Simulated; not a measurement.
All-electron atom: Re+ in [Xe] 4f14 5d5 6s1. Calculated with a radial shooting solver on a logarithmic mesh with Libxc functionals: Dirac Kohn-Sham, PW91, spin-unpolarised, spherical densities, point nucleus; open shells fill j = l - 1/2 first.

Radial electron density D(r) = 4 pi r^2 rho(r):

r (bohr)   D(r) (e/bohr)
0.0006673          4.487
0.0009116          7.288
0.001245           11.68
0.001715           18.59
0.002343           28.50
0.003201           42.21
0.004373           59.67
0.005974           79.18
0.008162           96.68
0.01124            106.4
0.01536            104.1
0.02098            95.92
0.02866            97.81
0.03915            118.8
0.05349            137.4
0.07366            123.7
0.1006             106.8
0.1375             123.1
0.1878             113.6
0.2566             70.60
0.3505             73.51
0.4827             71.07
0.6595             37.53
0.901              20.19
1.231              12.80
1.682              6.053
2.316              2.401
3.164             0.8748
4.322             0.1975
5.905            0.02118
8.067          0.0006176

D(r) has 4 maxima, at r = 0.0123, 0.0557, 0.154, 0.408 bohr, and minima at 0.0240, 0.0998, 0.289 bohr, inside which lie 2.03, 11.10, 29.95 electrons.

The run behind this took 0.21 s of wall time on one thread (processor not recorded).
